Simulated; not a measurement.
`C[Se][Ga]([F])[F]` + `C[AsH]C` → `C[As](C)C` + `[F][Ga]([F])[SeH]` at 400 K and 1 bar (substitution at a C–Se bond).

Program: an electronic-structure code. Geometries: PBE0-D4/def2-TZVP. ΔE: electronic, gas phase. CBS: MP2 limit from def2 TZ/QZ plus the TZ coupled-cluster correction, frozen cores. For As, Ga, Se outer-core shells are correlated without core-valence functions, which leaves a few kJ/mol of doubt a bond. Scalar relativity is left out up to krypton. One conformer a species, not always the lowest.

```csv
species,CCSD(T)/CBS energy (Eh),H − E (kJ/mol),S (J/(mol·K))
`C[Se][Ga]([F])[F]`,-4564.21286,146.0,431.0
`C[AsH]C`,-2315.32263,241.5,336.7
`C[As](C)C`,-2354.59253,324.8,371.7
`[F][Ga]([F])[SeH]`,-4524.95394,59.9,367.1
```

H − E and S are ideal-gas, rigid-rotor, harmonic terms from PBE0-D4/def2-TZVP, for one conformer and one mirror image of each species. 1 Eh = 2625.50 kJ/mol, R = 8.31446 J/(mol·K).

By hand: ΔE, ΔH, ΔS and ΔG.

ΔE = (-2354.59253) + (-4524.95394) − (-4564.21286) − (-2315.32263) = -0.01098 Eh = -28.8 kJ/mol. Δ(H − E) = 324.8 + 59.9 − 146.0 − 241.5 = -2.8, so ΔH = -31.6 kJ/mol. ΔS = 371.7 + 367.1 − 431.0 − 336.7 = -28.9 J/(mol·K). ΔG = -31.6 − 400 × (-28.9)/1000 = -20.0 kJ/mol.

By hand: the equilibrium constant, and the temperature at which ΔG would vanish if ΔH and ΔS stayed fixed.

log₁₀ K = −ΔG/(RT ln 10) = 2.6. ΔG = 0 at ΔH/ΔS = 1093 K.

TΔS isn't small against ΔH here. A doubt of 5 kJ/mol in ΔE shifts log₁₀ K by 0.7 here. Other conformers and mirror images would add mixing entropy, several J/(mol·K) or more a flexible species. Modes under 60 cm⁻¹, often nearly free rotors, make the harmonic entropy too high. These are equilibria of isolated gas molecules and say nothing of rates. Largest T1 diagnostic: 0.013 (customary marks: 0.02 for closed shells, 0.045 for open ones).

Wall-clock times of runs on species here (5 to 13 atoms): PBE0-D4/def2-TZVP relaxation (4 runs), 19 to 43 s each; PBE0-D4/def2-TZVP vibrational analysis (4 runs), 2.5 to 3.1 min each. They ran on 2 to 4 threads of various AMD EPYC, Arm Neoverse and Intel Xeon processors (where recorded). Some hosts were shared, and the program was a development build.
